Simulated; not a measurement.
The einsteinium anion Es- inside a hard spherical wall (all orbitals vanish at R), configuration held at [Rn] 5f12 7s2 and not refilled when levels cross. Calculated with a radial shooting solver on a logarithmic mesh with Libxc functionals: scalar-relativistic Kohn-Sham, PBE, spin-polarised, spherical densities, point nucleus; open shells are filled with parallel spins first (spin-orbit coupling, left out, can overturn this in heavy ions). Eigenvalues in eV for spin up, with the zero of energy where the potential of the charges vanishes at infinity; a dash marks a level that is unbound or too diffuse for the functional's potential to be trusted. A positive occupied level is held by the wall or, in an anion where self-interaction has pushed it up, behind a barrier. The pressure on the wall is -dE/dV.

\begin{tabular}{lrrrrrrrrr}
R (bohr) & E (hartree) & kinetic (hartree) & e(6s) & e(6p) & e(7s) & e(7p, empty) & e(5f) & e(6d, empty) & pressure (GPa) \\ \hline
15 & -33831.0432 & 41332.487 & -51.174 & -17.917 & 0.538 & - & 2.556 & - & 0.0262 \\
12 & -33831.0345 & 41332.463 & -50.124 & -16.949 & 1.034 & - & 3.611 & - & 0.0663 \\
6 & -33830.8373 & 41333.157 & -45.367 & -12.410 & 5.602 & 10.922 & 8.325 & 9.734 & 9.39 \\
5 & -33830.6001 & 41334.014 & -42.848 & -10.110 & 9.455 & 17.359 & 10.878 & 13.001 & 35.1 \\
3.5 & -33828.9201 & 41340.721 & -33.179 & -1.130 & 29.902 & 48.284 & 21.262 & 26.468 & 530 \\
\end{tabular}

Cost: 5 timed runs behind this needed 0.49 to 3.3 s of wall time each (median 0.55 s), on one thread (processor not recorded).
